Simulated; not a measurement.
Ideal-gas functions of CH5AlOSi (`C1[O][AlH][SiH2]1`) at 600 K and 1 bar, from a frequency run at PBE0-D4/def2-TZVP.

Molar mass 88.12 g/mol, point group Cs (symmetry number 1), electronic degeneracy 1, moments of inertia 70.516, 117.738, 179.25 u Å². Harmonic wavenumbers (cm⁻¹, unscaled): 141, 346, 371, 417, 466, 537, 567, 635, 711, 784, 834, 934, 1005, 1211, 1253, 1470, 1936, 2196, 2207, 3034, 3082.

Use S(trans) = R[1.5 ln M + 2.5 ln T − 1.1517]; rotational temperatures θ = 24.2544 K / I; S(rot) = R[ln(√π/σ · √(T³/θAθBθC)) + 1.5]; for each mode x = 1.438777 ν̃/T, S = R[x/(eˣ − 1) − ln(1 − e⁻ˣ)] and H = RT x/(eˣ − 1); 1 cm⁻¹ = 0.0119627 kJ/mol; R = 8.31446 J/(mol·K).

**Question.** By hand: the entropy, in J/(mol·K).

**Answer.** Translation 179.2. Rotation: θ = 0.344, 0.206, 0.1353 K, giving 116.3. Vibration, mode by mode: 17.37, 10.10, 9.56, 8.65, 7.81, 6.76, 6.37, 5.58, 4.82, 4.19, 3.81, 3.16, 2.76, 1.87, 1.73, 1.14, 0.46, 0.27, 0.26, 0.05, 0.04, in all 96.8. Electronic 0.0. Sum 392.3 J/(mol·K).

**Question.** By hand: H − E and G − E in kJ/mol, counted from the electronic energy.

**Answer.** Zero-point energy ½ × 24137 × 0.0119627 = 144.4; thermal vibration 33.4; translation, rotation and pV give 4 RT = 20.0. H − E = 197.8 kJ/mol, and G − E = 197.8 − 600 × 392.3/1000 = -37.6 kJ/mol.

Vibration gives 25 % of the entropy, 17.4 J/(mol·K) of it from the mode under 150 cm⁻¹: soft modes count most, and the harmonic formula is weakest for them.

Wall-clock times of runs on this molecule (9 atoms): PBE0-D4/def2-TZVP relaxation, 15 s; PBE0-D4/def2-TZVP vibrational analysis, 83 s. They ran on 2 threads of Intel Xeon 6975P-C. The hosts were shared, and the program was a development build.
